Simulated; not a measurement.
Kinetic energies: the exact non-interacting value of the Kohn-Sham orbitals and orbital-free approximations, as 100 (|E| - |E exact|)/|E exact|, negative where the magnitude is too small. Species: B+ [He] 2s2; U69+ [Ar] 3d5; Al+ [Ne] 3s2. Method: non-relativistic Kohn-Sham, PBE, spin-polarised, spherical densities, point nucleus; computed with a radial shooting solver on a logarithmic mesh with Libxc functionals. Every spin shell is full or empty, so the densities are truly spherical. Functionals are evaluated on that one density, not self-consistently.

| functional | B+ | U69+ | Al+ |
|---|---|---|---|
| exact (hartree) | 24.2139 | 20679.8 | 241.635 |
| Thomas-Fermi | -10.35 | -5.57 | -7.72 |
| von Weizsacker | -8.20 | -57.18 | -35.21 |
| TF + vW | +81.45 | +37.25 | +57.07 |
| TF + vW/9 | -0.15 | -0.81 | -0.52 |
| LC94 | -0.16 | -0.10 | +0.13 |
| Perdew 92 | -0.13 | -0.80 | -0.51 |
| LKT | +52.83 | +19.96 | +33.19 |
| PG1 | +45.49 | +15.80 | +27.05 |

Timing: 3 timed runs behind this needed 0.14 to 0.19 s of wall time each, on one thread (processor not recorded).
